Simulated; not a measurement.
Input file for Al(H)(Cl)2(SH2) (AlCl2H3S), SMILES S.[AlH]([Cl])[Cl] (of its parts, which are bonded in the computed structure), neutral, multiplicity 1, PBE0-D3(BJ)/def2-SVP.

Input:
```yaml
crystal:
  periodic: [false, false, false]
  atoms:
    - {symbol: Al, position_ang: [0.72294329, 0.11278069, -0.14543417]}
    - {symbol: H, position_ang: [1.86845089, -0.83270895, -0.50057103]}
    - {symbol: Cl, position_ang: [0.66823638, 0.93390826, 1.71711685]}
    - {symbol: Cl, position_ang: [-0.24973359, 0.97509403, -1.72822306]}
    - {symbol: S, position_ang: [-0.95498621, -1.87365983, 0.21267913]}
    - {symbol: H, position_ang: [-2.00857575, -1.05913911, 0.27616029]}
    - {symbol: H, position_ang: [-1.09290566, -2.04878269, -1.09900564]}
basis:
  gaussian:
    orbitals: def2-SVP
hamiltonian:
  xc: pbe0
  dispersion: d3bj
relax: {f_tol: 0.002, max_steps: 200}
```

It prints:

```
WARN dft: RAYON_NUM_THREADS=1 ignored (pool sized by the plan → 1); use --threads N
Functional definition: PBE0
integrals: 0.03 GiB planned
852 factors; integrals over basis functions are off by at most 3.0e-4 eV
mean field: 0.35 GiB planned
mean field evaluation 1: about -42501.3348 eV, gradient 1.5e1 eV
mean field evaluation 2: about -42501.7269 eV, gradient 1.1e1 eV
mean field evaluation 4: about -42502.0087 eV, gradient 4.7e-1 eV
mean field evaluation 8: about -42502.0093 eV, gradient 8.0e-3 eV
mean field -42502.00925323 eV, -1561.9200311595 hartree, gradient 1.8e-5 eV, S^2 0.000000; 0 other end points of the search recorded, 0 dependent functions left out
the calculation of the forces begins
reference -42502.00927969 eV, -1561.9200321320 hartree; 33, 33 occupied and 54, 54 virtual orbitals, 852 factors
relax step   1: F+E_penalty+E_count = -42502.20586690 eV  Δ(F+E_penalty+E_count) = +0.000e0 eV  max|allowed force component| = 1.328e0 eV/Å  Δτ_max = 0.0000 Å  (22 SCF iters, accepted)
these checks for a lower state are left out or cut short: starts, cluster_reference, orbital_swaps, neighbouring_geometries, increment
integrals: 0.03 GiB planned
852 factors; integrals over basis functions are off by at most 3.6e-4 eV
mean field: 0.35 GiB planned
mean field evaluation 16: about -42502.1556 eV, gradient 2.1e-1 eV
mean field -42502.15777977 eV, -1561.9254894093 hartree, gradient 1.4e-5 eV, S^2 0.000000; 0 other end points of the search recorded, 0 dependent functions left out
the calculation of the forces begins
reference -42502.15780673 eV, -1561.9254904000 hartree; 33, 33 occupied and 54, 54 virtual orbitals, 852 factors
relax step   2: F+E_penalty+E_count = -42502.35024484 eV  Δ(F+E_penalty+E_count) = -1.444e-1 eV  max|allowed force component| = 4.441e-1 eV/Å  Δτ_max = 0.1943 Å  (24 SCF iters, accepted)
these checks for a lower state are left out or cut short: starts, cluster_reference, orbital_swaps, neighbouring_geometries, increment
integrals: 0.03 GiB planned
852 factors; integrals over basis functions are off by at most 3.5e-4 eV
mean field: 0.35 GiB planned
mean field -42502.18727027 eV, -1561.9265731653 hartree, gradient 7.7e-6 eV, S^2 0.000000; 0 other end points of the search recorded, 0 dependent functions left out
the calculation of the forces begins
reference -42502.18729695 eV, -1561.9265741457 hartree; 33, 33 occupied and 54, 54 virtual orbitals, 852 factors
relax step   3: F+E_penalty+E_count = -42502.38097344 eV  Δ(F+E_penalty+E_count) = -3.073e-2 eV  max|allowed force component| = 4.198e-1 eV/Å  Δτ_max = 0.1778 Å  (24 SCF iters, accepted)
these checks for a lower state are left out or cut short: starts, cluster_reference, orbital_swaps, neighbouring_geometries, increment
integrals: 0.03 GiB planned
852 factors; integrals over basis functions are off by at most 3.6e-4 eV
mean field: 0.35 GiB planned
mean field evaluation 32: about -42502.1945 eV, gradient 9.0e-6 eV
mean field -42502.19452145 eV, -1561.9268396411 hartree, gradient 8.4e-5 eV, S^2 0.000000; 0 other end points of the search recorded, 0 dependent functions left out
the calculation of the forces begins
reference -42502.19454805 eV, -1561.9268406185 hartree; 33, 33 occupied and 54, 54 virtual orbitals, 852 factors
relax step   4: F+E_penalty+E_count = -42502.38932897 eV  Δ(F+E_penalty+E_count) = -8.356e-3 eV  max|allowed force component| = 1.904e-1 eV/Å  Δτ_max = 0.0211 Å  (22 SCF iters, accepted)
these checks for a lower state are left out or cut short: starts, cluster_reference, orbital_swaps, neighbouring_geometries, increment
integrals: 0.03 GiB planned
852 factors; integrals over basis functions are off by at most 3.5e-4 eV
mean field: 0.35 GiB planned
mean field -42502.19832716 eV, -1561.9269794982 hartree, gradient 8.8e-5 eV, S^2 0.000000; 0 other end points of the search recorded, 0 dependent functions left out
the calculation of the forces begins
reference -42502.19835370 eV, -1561.9269804736 hartree; 33, 33 occupied and 54, 54 virtual orbitals, 852 factors
relax step   5: F+E_penalty+E_count = -42502.39386928 eV  Δ(F+E_penalty+E_count) = -4.540e-3 eV  max|allowed force component| = 2.266e-2 eV/Å  Δτ_max = 0.0616 Å  (20 SCF iters, accepted)
these checks for a lower state are left out or cut short: starts, cluster_reference, orbital_swaps, neighbouring_geometries, increment
integrals: 0.03 GiB planned
852 factors; integrals over basis functions are off by at most 3.5e-4 eV
mean field: 0.35 GiB planned
[...]
mean field -42502.20657200 eV, -1561.9272824907 hartree, gradient 8.9e-5 eV, S^2 0.000000; 0 other end points of the search recorded, 0 dependent functions left out
the calculation of the forces begins
reference -42502.20659861 eV, -1561.9272834685 hartree; 33, 33 occupied and 54, 54 virtual orbitals, 853 factors
relax step  34: F+E_penalty+E_count = -42502.40382814 eV  Δ(F+E_penalty+E_count) = -1.906e-4 eV  max|allowed force component| = 2.445e-2 eV/Å  Δτ_max = 0.0286 Å  (21 SCF iters, accepted)
these checks for a lower state are left out or cut short: starts, cluster_reference, orbital_swaps, neighbouring_geometries, increment
integrals: 0.03 GiB planned
853 factors; integrals over basis functions are off by at most 4.7e-4 eV
mean field: 0.35 GiB planned
mean field -42502.20668021 eV, -1561.9272864672 hartree, gradient 1.1e-5 eV, S^2 0.000000; 0 other end points of the search recorded, 0 dependent functions left out
the calculation of the forces begins
reference -42502.20670681 eV, -1561.9272874447 hartree; 33, 33 occupied and 54, 54 virtual orbitals, 853 factors
relax step  35: F+E_penalty+E_count = -42502.40405281 eV  Δ(F+E_penalty+E_count) = -2.247e-4 eV  max|allowed force component| = 3.033e-2 eV/Å  Δτ_max = 0.0471 Å  (23 SCF iters, accepted)
these checks for a lower state are left out or cut short: starts, cluster_reference, orbital_swaps, neighbouring_geometries, increment
integrals: 0.03 GiB planned
853 factors; integrals over basis functions are off by at most 4.7e-4 eV
mean field: 0.35 GiB planned
mean field -42502.20692102 eV, -1561.9272953169 hartree, gradient 8.9e-5 eV, S^2 0.000000; 0 other end points of the search recorded, 0 dependent functions left out
the calculation of the forces begins
reference -42502.20694762 eV, -1561.9272962943 hartree; 33, 33 occupied and 54, 54 virtual orbitals, 853 factors
relax step  36: F+E_penalty+E_count = -42502.40420914 eV  Δ(F+E_penalty+E_count) = -1.563e-4 eV  max|allowed force component| = 3.719e-2 eV/Å  Δτ_max = 0.0217 Å  (22 SCF iters, accepted)
these checks for a lower state are left out or cut short: starts, cluster_reference, orbital_swaps, neighbouring_geometries, increment
integrals: 0.03 GiB planned
853 factors; integrals over basis functions are off by at most 4.7e-4 eV
mean field: 0.35 GiB planned
mean field -42502.20700941 eV, -1561.9272985654 hartree, gradient 8.9e-5 eV, S^2 0.000000; 0 other end points of the search recorded, 0 dependent functions left out
the calculation of the forces begins
reference -42502.20703600 eV, -1561.9272995423 hartree; 33, 33 occupied and 54, 54 virtual orbitals, 853 factors
relax step  37: F+E_penalty+E_count = -42502.40431555 eV  Δ(F+E_penalty+E_count) = -1.064e-4 eV  max|allowed force component| = 2.702e-2 eV/Å  Δτ_max = 0.0140 Å  (21 SCF iters, accepted)
these checks for a lower state are left out or cut short: starts, cluster_reference, orbital_swaps, neighbouring_geometries, increment
integrals: 0.03 GiB planned
853 factors; integrals over basis functions are off by at most 4.7e-4 eV
mean field: 0.35 GiB planned
mean field -42502.20702242 eV, -1561.9272990434 hartree, gradient 8.9e-5 eV, S^2 0.000000; 0 other end points of the search recorded, 0 dependent functions left out
the calculation of the forces begins
reference -42502.20704900 eV, -1561.9273000201 hartree; 33, 33 occupied and 54, 54 virtual orbitals, 853 factors
relax step  38: F+E_penalty+E_count = -42502.40436056 eV  Δ(F+E_penalty+E_count) = -4.501e-5 eV  max|allowed force component| = 1.386e-2 eV/Å  Δτ_max = 0.0148 Å  (22 SCF iters, accepted)
these checks for a lower state are left out or cut short: starts, cluster_reference, orbital_swaps, neighbouring_geometries, increment
integrals: 0.03 GiB planned
853 factors; integrals over basis functions are off by at most 4.7e-4 eV
mean field: 0.35 GiB planned
mean field -42502.20706018 eV, -1561.9273004310 hartree, gradient 6.0e-6 eV, S^2 0.000000; 0 other end points of the search recorded, 0 dependent functions left out
the calculation of the forces begins
reference -42502.20708676 eV, -1561.9273014077 hartree; 33, 33 occupied and 54, 54 virtual orbitals, 853 factors
relax step  39: F+E_penalty+E_count = -42502.40439232 eV  Δ(F+E_penalty+E_count) = -3.177e-5 eV  max|allowed force component| = 7.289e-3 eV/Å  Δτ_max = 0.0238 Å  (23 SCF iters, accepted)
these checks for a lower state are left out or cut short: starts, cluster_reference, orbital_swaps, neighbouring_geometries, increment
integrals: 0.03 GiB planned
853 factors; integrals over basis functions are off by at most 4.7e-4 eV
mean field: 0.35 GiB planned
mean field evaluation 224: about -42502.2069 eV, gradient 1.9e-1 eV
mean field -42502.20707865 eV, -1561.9273011098 hartree, gradient 1.2e-5 eV, S^2 0.000000; 0 other end points of the search recorded, 0 dependent functions left out
the calculation of the forces begins
reference -42502.20710523 eV, -1561.9273020867 hartree; 33, 33 occupied and 54, 54 virtual orbitals, 853 factors
relax step  40: F+E_penalty+E_count = -42502.40439871 eV  Δ(F+E_penalty+E_count) = -6.382e-6 eV  max|allowed force component| = 8.186e-3 eV/Å  Δτ_max = 0.0056 Å  (19 SCF iters, accepted)
these checks for a lower state are left out or cut short: starts, cluster_reference, orbital_swaps, neighbouring_geometries, increment
integrals: 0.03 GiB planned
853 factors; integrals over basis functions are off by at most 4.7e-4 eV
mean field: 0.35 GiB planned
mean field -42502.20711028 eV, -1561.9273022721 hartree, gradient 2.7e-5 eV, S^2 0.000000; 0 other end points of the search recorded, 0 dependent functions left out
the calculation of the forces begins
reference -42502.20713686 eV, -1561.9273032489 hartree; 33, 33 occupied and 54, 54 virtual orbitals, 853 factors
relax step  41: F+E_penalty+E_count = -42502.40440195 eV  Δ(F+E_penalty+E_count) = -3.239e-6 eV  max|allowed force component| = 2.085e-3 eV/Å  Δτ_max = 0.0014 Å  (17 SCF iters, accepted)
these checks for a lower state are left out or cut short: starts, cluster_reference, orbital_swaps, neighbouring_geometries, increment
integrals: 0.03 GiB planned
853 factors; integrals over basis functions are off by at most 4.7e-4 eV
mean field: 0.35 GiB planned
mean field -42502.20709651 eV, -1561.9273017660 hartree, gradient 2.7e-5 eV, S^2 0.000000; 0 other end points of the search recorded, 0 dependent functions left out
the calculation of the forces begins
reference -42502.20712309 eV, -1561.9273027428 hartree; 33, 33 occupied and 54, 54 virtual orbitals, 853 factors
relax step  42: F+E_penalty+E_count = -42502.40440318 eV  Δ(F+E_penalty+E_count) = -1.230e-6 eV  max|allowed force component| = 1.841e-4 eV/Å  Δτ_max = 0.0006 Å  (16 SCF iters, accepted)
integrals: 0.03 GiB planned
853 factors; integrals over basis functions are off by at most 4.7e-4 eV
mean field: 0.35 GiB planned
mean field -42502.20709651 eV, -1561.9273017660 hartree, gradient 2.7e-5 eV, S^2 0.000000; 1 other end points of the search recorded, 0 dependent functions left out
the calculation of the forces begins
reference -42502.20712309 eV, -1561.9273027428 hartree; 33, 33 occupied and 54, 54 virtual orbitals, 853 factors
Total energy: -42502.40442976 eV, -1561.9345536291 hartree
Atom 0 at     0.769512    -0.017572    -0.240134 Å, force    -0.000018     0.000050     0.000068 eV/Å
Atom 1 at     2.166568    -0.738900    -0.285209 Å, force    -0.000021     0.000076     0.000001 eV/Å
Atom 2 at     0.150539     0.935885     1.559692 Å, force     0.000056    -0.000084    -0.000030 eV/Å
Atom 3 at    -0.019866     0.829878    -2.026286 Å, force     0.000037    -0.000059    -0.000027 eV/Å
Atom 4 at    -0.875494    -1.969773    -0.104348 Å, force    -0.000000     0.000017    -0.000000 eV/Å
Atom 5 at    -1.572303    -1.386939     0.898626 Å, force     0.000003     0.000011     0.000173 eV/Å
Atom 6 at    -1.665527    -1.445087    -1.069618 Å, force    -0.000056    -0.000011    -0.000184 eV/Å
Dipole moment:    -0.539805    -0.662138     0.045189 e Å
```

The run converged.

Cost: roughly 3 core-minutes.
